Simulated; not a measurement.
Calculation: frozen-core SC-NEVPT2@CASSCF(2e,2o)/cc-pVTZ // B3LYP-D3(BJ)/def2-TZVP run with an electronic-structure code.

Input:
```yaml
crystal:
  periodic: [false, false, false]
  atoms:
    - { symbol: C, position_ang: [1.108888, 0.105376, 0.07685] }
    - { symbol: N, position_ang: [-0.073304, -0.337119, -0.499443] }
    - { symbol: C, position_ang: [-1.469096, -0.199974, -0.192243] }
    - { symbol: O, position_ang: [-1.667726, 0.446847, 0.790457] }
    - { symbol: H, position_ang: [1.199583, -0.280418, 1.107773] }
    - { symbol: H, position_ang: [1.948838, -0.258079, -0.52919] }
    - { symbol: H, position_ang: [1.126754, 1.209089, 0.113679] }
    - { symbol: H, position_ang: [-2.173936, -0.685721, -0.867883] }
basis:
  gaussian: { orbitals: cc-pVTZ }
correlation:
  method: sc_nevpt2
  active_space: { window: { electrons: 2, orbitals: 2 } }
total_charge: 1
magnetization:
  spin_polarized: false
  initial_magnetization: 2
```

Output:

```
Functional definition: HF
1023 factors; integrals over basis functions are off by at most 1.1e-3 eV
mean field evaluation 1: about -5627.9957 eV, gradient 4.8e1 eV
mean field evaluation 2: about -5627.9999 eV, gradient 4.8e1 eV
mean field evaluation 4: about -5633.2649 eV, gradient 1.7e1 eV
mean field evaluation 8: about -5634.5489 eV, gradient 7.7e-1 eV
mean field evaluation 16: about -5630.0009 eV, gradient 9.8e0 eV
mean field -5634.55674388 eV, -207.0661410978 hartree, gradient 3.6e-6 eV, S^2 2.000000; 1 other end points of the search recorded, 0 dependent functions left out
reference -5634.55674388 eV, -207.0661410978 hartree; 16, 14 occupied and 160, 162 virtual orbitals, 1023 factors
state -5634.55674388 eV, -207.0661410978 hartree
state -5634.55674388 eV, -207.0661410978 hartree; corrected -5653.45263385 eV, -207.7605522463 hartree
Total energy: -5653.45263385 eV, -207.7605522463 hartree
```
